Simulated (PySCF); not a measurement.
# TDDFT excited states: C7H9N

C7H9N.
Structure used (PBE0-D3(BJ)/def2-SVP), in Å, numbered top down from 1:
```
atom  x, y, z in Å
C1    -2.8317   -1.4936   -0.8201
C2    -2.0050   -0.5338   -0.3709
C3    -0.5665   -0.6586   -0.3478
C4     0.3306    0.2794    0.0742
C5    -0.0423    1.5934    0.5944
C6     0.8378    2.5509    0.9169
N7     1.7041    0.0554   -0.0460
C8     2.2279   -1.0097    0.3908
H9    -2.4463   -2.4410   -1.2097
H10   -3.9158   -1.3624   -0.8093
H11   -2.4463    0.3940    0.0068
H12   -0.1576   -1.5882   -0.7583
H13   -1.1104    1.7810    0.7265
H14    1.9110    2.3934    0.7844
H15    0.5026    3.5149    1.3057
H16    1.6519   -1.7872    0.9292
H17    3.3013   -1.1875    0.2353
```

The calculation used PySCF 2.14.0, density-fitted response routines, TDDFT B3LYP/def2-SVPD, vertical, gas phase, core orbitals frozen in the response.

| state | E (eV) | E (kJ/mol) | λ (nm) | f | \|μ\| (D) | main configurations (H = HOMO, L = LUMO) |
| --- | --- | --- | --- | --- | --- | --- |
| S1 | 3.80 | 367 | 325.9 | 0.201 | 3.74 | H→L (64%), H→L+1 (30%) |
| S2 | 4.48 | 432 | 276.8 | 0.287 | 4.11 | H→L+1 (57%), H-1→L (22%), H→L (18%) |
| S3 | 4.64 | 447 | 267.3 | 0.221 | 3.55 | H-1→L (63%), H→L (15%), H-1→L+1 (12%) |
| S4 | 5.37 | 518 | 230.9 | 0.018 | 0.95 | H→L+2 (62%), H-2→L (35%) |
| S5 | 5.58 | 539 | 222.1 | 0.086 | 2.02 | H-1→L+1 (74%), H-2→L (9%) |
| S6 | 5.80 | 559 | 213.9 | 0.015 | 0.81 | H→L+3 (85%) |

The lowest singlet comes at 326 nm (367 kJ/mol) in the ultraviolet; it is strong; its leading configuration is HOMO→LUMO (64%). The strongest level in the table is S2 at 4.48 eV (277 nm, f = 0.287). Löwdin shares by element: HOMO carbon 63% or more (atoms not listed hold the other 37%); LUMO carbon 54% or more (atoms not listed hold the other 46%). The oscillator strengths of these states sum to 0.828; summed over the whole spectrum of an exact calculation they would give the number of electrons, 58 (Thomas–Reiche–Kuhn). Weighted by f, the mean energy of these states is 4.52 eV. Of the 6 states listed, 6 reach f = 0.01 and none stays under 0.0005. The window holds the lowest 6 singlets.

One conformer stands for the species.

Cost: the TDDFT B3LYP/def2-SVPD run behind this (17 atoms in its input) took 59 s of wall time on one thread (processor not recorded).
